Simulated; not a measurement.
A set of 12 reactions (redistribution), with CCSD(T)/CBS values in kJ/mol:

| reaction | ΔE |
| --- | --- |
| `[SH][In]([Br])[Br]` + `C[SiH](F)Br` → `[Br][In]([Br])[Br]` + `C[SiH](F)S` | 1.4 |
| `OB/C=[N]/[GeH3]` + `BC#CC` → `BC#CBO` + `C/C=[N]\[GeH3]` | -37.9 |
| `BN[SiH](C)Cl` + `[F][Al]([SiH3])[Cl]` → `C[SiH](Cl)[Al]([F])[Cl]` + `BN[SiH3]` | 28.0 |
| `C[Si](C)(F)[SeH]` + `[CH3][GeH]([SH])[Cl]` → `[CH3][GeH]([Cl])[SeH]` + `C[Si](C)(F)S` | -8.3 |
| `C[SiH2][SiH2]Br` + `[OH][GeH]([OH])[F]` → `O[SiH2][SiH2]Br` + `[CH3][GeH]([OH])[F]` | -37.1 |
| `BOB[SiH2][AlH2]` + `C1[SiH2][SiH2]1` → `BOB` + `[AlH2][SiH2][SiH]1C[SiH2]1` | -51.5 |
| `OB([SiH3])CF` + `CS[Si](F)(Cl)Cl` → `CSB(O)CF` + `F[Si]([SiH3])(Cl)Cl` | -22.8 |
| `C[N](C)[Hf]([CH3])([OH])[F]` + `[F][In]([F])[O]CC(F)(F)F` → `C[N](C)[Hf]([OH])([F])[O]CC(F)(F)F` + `[CH3][In]([F])[F]` | -153.2 |
| `[F][Ge]([F])([F])[SH]` + `[CH3][GeH2][C]#N` → `N#[C][Ge]([F])([F])[F]` + `[CH3][GeH2][SH]` | 39.8 |
| `[SiH3]N[SiH2]O[SiH3]` + `CC[SiH2]Br` → `CC[SiH2]O[SiH3]` + `[SiH3]N[SiH2]Br` | 9.5 |
| `B[SiH2][GeH3]` + `CB(N)Cl` → `N[SiH2][GeH3]` + `BB(C)Cl` | 92.3 |
| `[NH2][Sn][Cl]` + `[CH3][Ge]([CH3])([F])[F]` → `[CH3][Sn][Cl]` + `[CH3][Ge]([NH2])([F])[F]` | 54.4 |

Gas-phase electronic energies from the program, PBE0-D4/def2-TZVP geometries. CBS: MP2 limit from def2 TZ/QZ plus the TZ coupled-cluster correction, frozen cores. This one scheme is used for every species. Double bonds are as drawn, so ΔE can hold a change between cis and trans. DFT in def2-TZVPP. B3LYP here is the variant with VWN-RPA as its local correlation; programs differ in this. def2 core potentials past Kr. For Br, Ge, Hf, In, Se, Sn outer-core shells are correlated without core-valence functions, which leaves a few kJ/mol of doubt a bond. Scalar relativity is left out up to krypton. One conformer a species, not always the lowest. Close contacts that the SMILES don't draw, and that count in the energies: H···Al 1.99 Å in `[AlH2][SiH2][SiH]1C[SiH2]1`; F···In 2.52 Å in `[F][In]([F])[O]CC(F)(F)F`.

(1) Give the mean, mean absolute and largest difference (level minus CCSD(T)/CBS, kJ/mol) for: PBE-D4, PBE0-D4, B3LYP-D4, ωB97M-V, B2PLYP, PBE, r2SCAN, PBE0, HF/def2-TZVPP, MP2/def2-TZVPP, CCSD/def2-TZVPP, MP2/def2-QZVPP, MP2/CBS(def2), CCSD/CBS(def2). (Best estimate.)

The largest T1 diagnostic in the set is 0.017, for `BOB[SiH2][AlH2]` (customary mark 0.02).

CCSD(T)/CBS is a level of theory with its own doubt, and the functionals carry their triple-zeta basis error, so these figures describe this set and don't rank the functionals.

Results:

(1) Computed: 
```json
{"level": "PBE-D4", "mean": "1.0", "mean absolute": "3.9", "largest": "10.1"}
{"level": "PBE0-D4", "mean": "-0.4", "mean absolute": "2.7", "largest": "-10.6"}
{"level": "B3LYP-D4", "mean": "-0.5", "mean absolute": "3.6", "largest": "14.6"}
{"level": "ωB97M-V", "mean": "0.0", "mean absolute": "1.9", "largest": "-8.4"}
{"level": "B2PLYP", "mean": "0.0", "mean absolute": "3.4", "largest": "16.0"}
{"level": "PBE", "mean": "1.8", "mean absolute": "4.7", "largest": "19.6"}
{"level": "r2SCAN", "mean": "0.8", "mean absolute": "3.5", "largest": "10.5"}
{"level": "PBE0", "mean": "0.3", "mean absolute": "3.5", "largest": "-10.6"}
{"level": "HF/def2-TZVPP", "mean": "-1.8", "mean absolute": "6.4", "largest": "25.9"}
{"level": "MP2/def2-TZVPP", "mean": "-1.3", "mean absolute": "3.2", "largest": "-13.9"}
{"level": "CCSD/def2-TZVPP", "mean": "-0.8", "mean absolute": "3.0", "largest": "-11.3"}
{"level": "MP2/def2-QZVPP", "mean": "-1.0", "mean absolute": "2.1", "largest": "-8.1"}
{"level": "MP2/CBS(def2)", "mean": "-0.8", "mean absolute": "2.1", "largest": "-7.7"}
{"level": "CCSD/CBS(def2)", "mean": "-0.3", "mean absolute": "1.3", "largest": "4.9"}
```

Wall times of runs on species here (4 to 21 atoms): PBE-D4/def2-TZVPP single point (48 runs), 1 to 6 s each on 2 to 4 threads, plus one NVIDIA H100 GPU for 6 of the runs; B3LYP-D4/def2-TZVPP single point (48 runs), 1.2 to 9.5 s each on 2 to 4 threads, plus one NVIDIA H100 GPU for 6 of the runs; wB97M-V/def2-TZVPP single point (48 runs), 3 s to 2.9 min each on 2 to 4 threads, plus one NVIDIA H100 GPU for 6 of the runs; MP2/def2-QZVPP single point (45 runs), 3.7 to 48 s each on 2 to 4 threads, plus one NVIDIA H100 GPU for 7 of the runs; PBE0-D4/def2-TZVP relaxation (48 runs), 6.5 s to 4.5 min each on 2 to 4 threads, plus one NVIDIA H100 GPU for 7 of the runs; PBE0-D4/def2-TZVP vibrational analysis (37 runs), 24 s to 4.5 min each on 2 to 4 threads, plus one NVIDIA H100 GPU for 3 of the runs. They ran on various AMD EPYC, Arm Neoverse and Intel Xeon processors (where recorded). Some hosts and some GPUs were shared with other jobs. The program was a development build.
